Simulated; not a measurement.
Input (HF/def2-QZVPPD):
A basis named .json is the Basis Set Exchange file of that set.

Input:
```yaml
crystal:
  periodic: [false, false, false]
  atoms:
    - {symbol: O, position_ang: [-1.15161499, -0.07022744, 0.13970715]}
    - {symbol: H, position_ang: [-0.08967288, -0.05079669, -0.00592283]}
    - {symbol: H, position_ang: [-1.49646346, 0.62980952, 0.72351125]}
    - {symbol: H, position_ang: [-1.54047564, -0.93729943, 0.35255106]}
    - {symbol: O, position_ang: [1.31227691, 0.15945957, -0.17069134]}
    - {symbol: H, position_ang: [1.84131658, -0.35557039, -0.82226602]}
basis:
  gaussian:
    orbitals: def2-QZVPPD.json
hamiltonian:
  xc: hf
```

Output:

```
Functional definition: HF
integrals: 0.10 GiB planned
776 factors; their error is unknown
mean field: 0.73 GiB planned
mean field evaluation 1: about -4133.1647 eV, gradient 4.8e1 eV
mean field evaluation 2: about -4135.1108 eV, gradient 3.7e1 eV
mean field evaluation 4: about -4137.3091 eV, gradient 1.4e0 eV
mean field evaluation 8: about -4137.3229 eV, gradient 2.9e-1 eV
mean field -4137.32301257 eV, -152.0438163336 hartree, gradient 8.8e-5 eV, S^2 0.000000; 0 other end points of the search recorded, 0 dependent functions left out
reference -4137.32301257 eV, -152.0438163336 hartree; 10, 10 occupied and 254, 254 virtual orbitals, 776 factors
Total energy: -4137.32301257 eV, -152.0438163336 hartree
```

This state (charge 0, singlet) is run at the relaxed geometry of the species with charge 1 and multiplicity 2.
